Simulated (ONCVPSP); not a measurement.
**Pseudopotential generation for At (Z = 85): ONCV, PBEsol, scalar-relativistic.**

Input for ONCVPSP 4.0.1:

```
# ATOM AND REFERENCE CONFIGURATION
# atsym  z   nc   nv     iexc    psfile
  At 85.00   13    2  -116133      upf
#
#   n    l    f
    1    0    2.00
    2    0    2.00
    2    1    6.00
    3    0    2.00
    3    1    6.00
    3    2   10.00
    4    0    2.00
    4    1    6.00
    4    2   10.00
    4    3   14.00
    5    0    2.00
    5    1    6.00
    5    2   10.00
    6    0    2.00
    6    1    3.50
#
# PSEUDOPOTENTIAL AND OPTIMIZATION
# lmax
    2
#
#   l,   rc,      ep,       ncon, nbas, qcut
    0    1.50    0.00    3    5    4.80
    1    2.25    0.00    4    8    3.80
    2    2.35    0.14    3    6    4.00
#
# LOCAL POTENTIAL
# lloc, lpopt,  rc(5),   dvloc0
    4    5    1.20    0.00
#
# VANDERBILT-KLEINMAN-BYLANDER PROJECTORs
# l, nproj, debl
    0    2    0.30
    1    1    3.00
    2    2    3.70
#
# MODEL CORE CHARGE
# icmod, fcfact, rcfact
    3    2.25    1.45
#
# LOG DERIVATIVE ANALYSIS
# epsh1, epsh2, depsh
   -3.00    5.00    0.02
#
# OUTPUT GRID
# rlmax, drl
    6.00    0.01
#
# TEST CONFIGURATIONS
# ncnf
    4
# nvcnf
#   n    l    f
    2
    6    0    2.00
    6    1    5.00
#
    2
    6    0    2.00
    6    1    4.00
#
    2
    6    0    2.00
    6    1    3.00
#
    2
    6    0    2.00
    6    1    1.00
#
```

Command:

```bash
oncvpsp.x < At.dat > At.out
```

The program printed (shortened: citation, most of the input echo, consistency checks and plot data are left out):

```
ONCVPSP  (Optimized Norm-Conservinng Vanderbilt PSeudopotential)
scalar-relativistic version 4.0.1

test_data: must have ncon+3 <= nbas <= ncon+5, l=   0
 for nproj=2
ERROR: test_data found   1 ERROR; stopping
```

The run stopped because the input breaks a rule of the program on the basis size: nbas must lie between ncon + 3 and ncon + 5.

The run took about 0.01 s on one core of a shared server CPU.
